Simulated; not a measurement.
Results of a calculation; reference values are marked as such.
All-electron atom: Mc in [Rn] 5f14 6d10 7s2 7p3 (a chosen configuration; the ground configuration is not known). Code: a radial shooting solver on a logarithmic mesh with Libxc functionals. Model: Dirac Kohn-Sham, SOGGA, spin-unpolarised, spherical densities, point nucleus; open shells fill j = l - 1/2 first.

Unscreened Slater integrals over Kohn-Sham orbitals (cm^-1). Large and small components are both included.

| integral | value |
|---|---|
| F0(7p3/2,7p3/2) | 51966 |
| F2(7p3/2,7p3/2) | 27049 |
| F0(7p3/2,7p1/2) | 60789 |
| G2(7p3/2,7p1/2) | 24800 |
| F0(7p3/2,7s1/2) | 63747 |
| G1(7p3/2,7s1/2) | 22731 |
| F0(7p3/2,6d5/2) | 66133 |
| F2(7p3/2,6d5/2) | 19186 |
| G1(7p3/2,6d5/2) | 7550.9 |
| G3(7p3/2,6d5/2) | 6058.3 |
| F0(7p1/2,7p1/2) | 77899 |
| F0(7p1/2,7s1/2) | 85269 |
| G1(7p1/2,7s1/2) | 55926 |
| F0(7p1/2,6d5/2) | 92461 |
| G3(7p1/2,6d5/2) | 20988 |
| F0(7s1/2,7s1/2) | 95636 |
| F0(7s1/2,6d5/2) | 107230 |
| G2(7s1/2,6d5/2) | 38871 |
| F0(6d5/2,6d5/2) | 129310 |
| F2(6d5/2,6d5/2) | 68918 |
| F4(6d5/2,6d5/2) | 46393 |

The run behind this took 0.28 s (wall time) on one thread (processor not recorded).
